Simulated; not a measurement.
Reactions of FH₆NOSiSn, SMILES `N[SiH](F)[O][SnH3]`.

Isolated molecules relaxed with PBE0-D4/def2-TZVP; ΔE leaves out vibrations. CCSD(T)/CBS is the MP2 limit (def2-TZVPP, def2-QZVPP) plus CCSD(T) − MP2 in def2-TZVPP, frozen cores. This one scheme is used for every species. DFT in def2-TZVPP. No spin–orbit coupling; open shells (•) take unrestricted orbitals. def2 core potentials past Kr. For Sn outer-core shells are correlated without core-valence functions, which leaves a few kJ/mol of doubt a bond. Each species was taken in one conformer, which may not be the lowest.

```json
{"reaction": "`N[SiH](F)[O][SnH3]` + `N[SiH2]N[SiH](N)O` → `N[Si@H](O)N[Si@@H](N)F` + `N[SiH2][O][SnH3]`", "PBE-D4 (kJ/mol)": "4"}
{"reaction": "`N[SiH](F)[O][SnH3]` → `N[SiH]([O])F`• + `[SnH3]`•", "PBE-D4 (kJ/mol)": "383"}
{"reaction": "`N[SiH](F)[O][SnH3]` + `N[SiH3]` → `[SiH3][NH][SnH3]` + `N[SiH](O)F`", "PBE-D4 (kJ/mol)": "35"}
{"reaction": "`N[SiH](F)[O][SnH3]` + H₂ → `N[SiH2][O][SnH3]` + H–F", "PBE-D4 (kJ/mol)": "140"}
{"reaction": "`N[SiH](F)[O][SnH3]` + `[Cl][SnH2][Cl]` → `N[SiH2][O][SnH3]` + `[F][SnH]([Cl])[Cl]`", "PBE-D4 (kJ/mol)": "105"}
{"reaction": "`N[SiH](F)[O][SnH3]` + `CSS` → `CS[S][SnH3]` + `N[SiH](O)F`", "PBE-D4 (kJ/mol)": "-31"}
{"reaction": "`N[SiH](F)[O][SnH3]` + CH₃SH → `C[S][SnH3]` + `N[SiH](O)F`", "PBE-D4 (kJ/mol)": "-24"}
{"reaction": "`N[SiH](F)[O][SnH3]` + H–F → `[F][SnH3]` + `N[SiH](O)F`", "PBE-D4 (kJ/mol)": "-21"}
{"reaction": "`N[SiH](F)[O][SnH3]` + NH₃ → `[NH2][SnH3]` + `N[SiH](O)F`", "PBE-D4 (kJ/mol)": "47"}
{"reaction": "`N[SiH](F)[O][SnH3]` + dimethylamine → `CN(C)[SiH](N)F` + `[OH][SnH3]`", "PBE-D4 (kJ/mol)": "58"}
```

Give the CCSD(T)/CBS values in the same order. (An estimate is asked.)

The calculation gave: 5, 450, 35, 147, 115, -23, -16, -9, 53, 68 kJ/mol.

Largest T1 diagnostic: 0.025, for `N[SiH]([O])F`•, so its coupled-cluster energy is less sure.

Wall times of runs on species here (2 to 15 atoms): PBE-D4/def2-TZVPP single point (23 runs), 0.1 to 6 s each on 2 to 4 threads, plus one NVIDIA H100 GPU for 3 of the runs; PBE0-D4/def2-TZVP vibrational analysis (17 runs), 0.15 s to 3.2 min each on 2 to 4 threads. They ran on various AMD EPYC, Arm Neoverse and Intel Xeon processors (where recorded). Some hosts and some GPUs were shared, so the times are rough. The program was a development build.
